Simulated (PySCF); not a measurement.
Several orderings of computed values.

Species are written as SMILES; each is one conformer at its optimised geometry, gas phase, non-relativistic unless stated. Electronic properties by PySCF.

Dipoles, sizes and rotational constants follow the conformer. The torsions of the flexible species, by atom-mapped SMILES:
- `[CH2:1]=[CH:2][n:3]1[n:4][n:5][cH:6][c:7]1[CH:8]1[CH2:9][CH2:10]1`: C1–C2–N3–N4 -4°, C6–C7–C8–C9 38°
- `[N:1]#[C:2][c:3]1[cH:4][cH:5][n:6][c:7]([NH2:8])[cH:9]1`: H–N8–C7–N6 -165°, H–N8–C7–N6 -11°
- `[N:1]#[C:2][Si@H:3]([CH:4]=[O:5])/[CH:6]=[CH:7]\[N:8]([SiH3:9])[SiH3:10]`: C2–Si3–C4–O5 126°, C2–Si3–C6–C7 -90°, C6–C7–N8–Si9 23°
- `[CH3:1][C:2]1=[CH:3][P@:4](=[O:5])([CH2:6][OH:7])[CH:8]=[C:9]1[SiH3:10]`: C3–P4–C6–O7 -179°, H–O7–C6–P4 -45°
- `[CH3:1][C@@H:2]([CH2:3][CH:4]([Cl:5])[Cl:6])[C@H:7]([F:8])[SiH3:9]`: C1–C2–C3–C4 -157°, C2–C3–C4–Cl5 64°, C1–C2–C7–F8 180°
- `[CH3:1][N:2]([CH3:3])[P@+:4]([CH3:5])([NH2:6])[C:7]([F:8])=[C:9]([F:10])[F:11]`: C1–N2–P4–C5 -29°, N2–P4–C7–F8 118°, H–N6–P4–N2 58°, H–N6–P4–N2 -157°
- `[CH3:1][C@@H:2]([CH2:3][CH:4]([Cl:5])[Cl:6])[C@@H:7]([F:8])[SiH3:9]`: C1–C2–C3–C4 179°, C2–C3–C4–Cl5 55°, C1–C2–C7–F8 -71°
- `[CH3:1][NH:2][C:3]([CH3:4])[CH3:5]`: C1–N2–C3–C4 -169°

The conformers of `O=C1CCP(P)(=S)CC1` aren't listed.

**Question.** Rank by dipole moment, highest first (PBE0/pcSseg-1 at GFN2-xTB geometries).
A. `N#Cc1ccnc(N)c1`
B. `C1C(C1)c1cnnn1C=C`
C. `N#C[Si@H](C=O)/C=C\N([SiH3])[SiH3]`
D. `CC1=C[P@](=O)(CO)C=C1[SiH3]`
E. `C[C@@H](CC(Cl)Cl)[C@H](F)[SiH3]`

**Answer.** C (5.46 D), B (4.94 D), D (4.36 D), A (3.90 D), E (3.47 D).

**Question.** By how much do the two ends of that ranking differ?

**Answer.** By 1.99 D, between `N#C[Si@H](C=O)/C=C\N([SiH3])[SiH3]` and `C[C@@H](CC(Cl)Cl)[C@H](F)[SiH3]`.

**Question.** Rank by HOMO–LUMO gap, lowest first (PBE0/pcSseg-1 at GFN2-xTB geometries).
A. `N#C[Si@H](C=O)/C=C\N([SiH3])[SiH3]`
B. `O=C1CCP(P)(=S)CC1`
C. `N#Cc1ccnc(N)c1`
D. `C=Cn1nncc1C1CC1`
E. `C[C@@H](CC(Cl)Cl)[C@@H](F)[SiH3]`
F. `FC(=C(F)F)[P@+](C)(N(C)C)N`

**Answer.** C (5.01 eV), A (5.23 eV), B (5.44 eV), D (6.01 eV), F (6.91 eV), E (8.49 eV).

**Question.** By how much do the two ends of that ranking differ?

**Answer.** By 3.48 eV, between `C[C@@H](CC(Cl)Cl)[C@@H](F)[SiH3]` and `N#Cc1ccnc(N)c1`.

**Question.** Rank by HOMO energy, lowest first (PBE0/pcSseg-1 at GFN2-xTB geometries).
A. `c1ccc2[nH]nnc2c1`
B. `N#CC1=CC(N)=NC=C1`
C. `O=C1CCP(P)(=S)CC1`
D. `C=CN1N=NC=C1C1CC1`
E. `C[C@@H](CC(Cl)Cl)[C@H](F)[SiH3]`
F. `CN(C)[P@+](C(F)=C(F)F)(C)N`

**Answer.** F (-11.74 eV), E (-8.48 eV), A (-7.21 eV), D (-7.01 eV), B (-6.85 eV), C (-6.58 eV).

**Question.** Give the two extremes of that set in hartree.

**Answer.** `CN(C)[P@+](C)(N)C(F)=C(F)F`: -0.432 Eh; `O=C1CCP(P)(=S)CC1`: -0.242 Eh.

**Question.** Rank by smallest rotational constant, lowest first (GFN2-xTB).
A. `C[C@@H](CC(Cl)Cl)[C@H](F)[SiH3]`
B. `C=Cn1nncc1C1CC1`
C. `C1(C)=C[P@@](CO)(=O)C=C1[SiH3]`
D. `N#C[Si@H](C=O)/C=C\N([SiH3])[SiH3]`
E. `CN(C)[P@+](C)(N)C(F)=C(F)F`
F. `CN[C](C)C` [radical]
G. `c1nc(cc(c1)C#N)N`

**Answer.** D (0.359 GHz), A (0.447 GHz), C (0.525 GHz), E (0.661 GHz), B (0.773 GHz), G (0.917 GHz), F (2.680 GHz).

**Question.** Give the two extremes of that set in cm⁻¹.

**Answer.** `N#C[Si@H](C=O)/C=C\N([SiH3])[SiH3]`: 0.0120 cm⁻¹; `CN[C](C)C` [doublet state]: 0.0894 cm⁻¹.

Timing: 10 timed runs behind this (inputs of 14 to 22 atoms) took 23 s to 3.5 min of wall time each (median 80 s), on one thread of various AMD EPYC, Arm Neoverse and Intel Xeon processors (where recorded). Some hosts were shared with other jobs, which can slow a run.
